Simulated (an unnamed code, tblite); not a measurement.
Cost and result up the ladder for Nb(OEt)4 (C8H20NbO4) (33 atoms). The state is a doublet with charge 0. Geometry: r2SCAN-D4/def2-SVP.

```csv
atom,x (Å),y (Å),z (Å)
Nb1,-0.3043,-0.0388,-0.4329
O2,1.5113,-0.6101,-0.2783
C3,2.7585,-0.2620,0.2577
C4,3.3727,0.9275,-0.4615
H5,2.6529,-0.0423,1.3400
H6,3.4261,-1.1408,0.1724
H7,4.3618,1.1707,-0.0418
H8,3.4927,0.7097,-1.5343
H9,2.7281,1.8166,-0.3640
O10,-1.3408,1.5467,-0.6862
C11,-1.4950,2.8204,-0.1220
C12,-0.1881,3.5952,-0.0750
H13,-2.2413,3.3750,-0.7218
H14,-1.9096,2.7182,0.9015
H15,-0.3457,4.6035,0.3404
H16,0.5496,3.0771,0.5606
H17,0.2394,3.6984,-1.0852
O18,-0.6608,-0.1381,1.4387
C19,-0.9339,-0.9789,2.5264
C20,0.3198,-1.6846,3.0157
H21,-1.3706,-0.3673,3.3390
H22,-1.7037,-1.7234,2.2391
H23,0.0887,-2.3453,3.8667
H24,0.7624,-2.2927,2.2104
H25,1.0737,-0.9506,3.3422
O26,-0.6866,-0.8713,-2.0965
C27,-1.2114,-1.9767,-2.7780
C28,-2.5273,-2.4472,-2.1823
H29,-1.3564,-1.6870,-3.8358
H30,-0.4698,-2.8000,-2.7699
H31,-2.9290,-3.3023,-2.7488
H32,-2.3910,-2.7631,-1.1349
H33,-3.2723,-1.6362,-2.2014
```

The unnamed code on 2 threads of AMD EPYC 7R13 on a shared host and a share (18 GiB) of an NVIDIA H100 80GB HBM3; xTB runs through tblite. Times are rough, summed over both states, and most runs start from the orbitals of an earlier one. PBE0-D4/def2-TZVP serves as the yardstick here, not as an exact answer. The other state is a singlet.

In the def2 sets Nb takes a core potential; there is no spin–orbit coupling. The xTB rows come from tblite. Single mean-field runs in def2-TZVP are fitted with def2-universal-jkfit. No other spin state of charge 0 was run.

Raw xTB energies of ions are shifted by several eV, and xTB has no spin-polarisation term.

```tsv
level	functions	wall time	vertical IE (eV)	difference from PBE0-D4/def2-TZVP (eV)
GFN2-xTB	77	-	10.76	4.44
GFN1-xTB	97	-	11.10	4.78
PBE0-D4/def2-TZVP	532	13 s	6.32	0.00
PBE-D4/def2-TZVP (with forces)	532	13 s	5.90	-0.43
B97M-V/def2-TZVP (with forces)	532	22 s	6.13	-0.19
```
